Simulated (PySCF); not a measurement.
H$_{2}$Al$_{2}$F$_{4}$, charge +2, singlet, geometry from GFN2-xTB of the parent state (such geometries of metal compounds can be far from the true shape) (a state made from the parent by changing its charge).

Input for PySCF:
```python
from pyscf import gto, scf, dft

mol = gto.Mole()
mol.atom = '''
    Al    1.26899936    0.00390037    0.00215817
    Al   -1.26899936   -0.00390037   -0.00215817
    H    -0.00373604    1.21325691    0.00411433
    F     2.02790463    0.00134015    1.44625611
    F     2.03278201    0.01114068   -1.43935016
    H     0.00373604   -1.21325691   -0.00411433
    F    -2.03278201   -0.01114068    1.43935016
    F    -2.02790463   -0.00134015   -1.44625611
'''
mol.basis = 'def2-sv(p)'
mol.charge = 2
mol.verbose = 4
mol.build()

mf = dft.RKS(mol)
mf.xc = 'b3lyp'
mf = mf.density_fit(auxbasis='def2-universal-jkfit')
mf.kernel()
```

Q: What does this run give for the nuclear repulsion energy, Mulliken (on the basis functions themselves) charges in atom order?

A: 
```
Property                                                                                                                                  Result
------------------------------------------------------------------  ----------------------------------------------------------------------------
nuclear repulsion energy                                                                                                             353.4892 Eh
Mulliken (on the basis functions themselves) charges in atom order  Al1 0.99, Al2 0.99, H3 0.19, F4 -0.09, F5 -0.09, H6 0.19, F7 -0.09, F8 -0.09
```
